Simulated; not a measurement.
Gas-phase electronic energies from the program, PBE0-D4/def2-TZVP geometries. CCSD(T)/CBS is the MP2 limit (def2-TZVPP, def2-QZVPP) plus CCSD(T) − MP2 in def2-TZVPP, frozen cores. For Ge outer-core shells are correlated without core-valence functions, which leaves a few kJ/mol of doubt a bond. Scalar relativity is left out up to krypton. One conformer a species, not always the lowest.

`[F][GeH2][F]` + `C=CC(O)F` → `O[CH](F)[GeH2][F]` + `C=CF`  (formal exchange of groups at a Ge–F bond)

```json
{"species": "`[F][GeH2][F]`", "CCSD/CBS(def2) energy (Eh)": "-2276.94147"}
{"species": "`C=CC(O)F`", "CCSD/CBS(def2) energy (Eh)": "-292.06615"}
{"species": "`O[CH](F)[GeH2][F]`", "CCSD/CBS(def2) energy (Eh)": "-2391.30356"}
{"species": "`C=CF`", "CCSD/CBS(def2) energy (Eh)": "-177.64252"}
```

Task: Work out ΔE.

Result: ΔE = (-2391.30356) + (-177.64252) − (-2276.94147) − (-292.06615) = 0.06154 Eh = +38.6 kcal/mol. CCSD(T)/CBS gives +38.5 kcal/mol.

Largest T1 diagnostic among the species: 0.012.

From PBE to PBE0 (25 % exact exchange), in def2-TZVPP and without D4, ΔE moves by +2.0 kcal/mol.

Wall-clock times of runs on species here (5 to 10 atoms): PBE0-D4/def2-TZVPP single point (4 runs), 1.1 to 2.2 s each; CCSD(T)/def2-TZVPP single point (4 runs), 8 s to 2.8 min each. They ran on 2 to 4 threads of Arm Neoverse V2 (where recorded). Some hosts were shared with other jobs. The program was a development build.
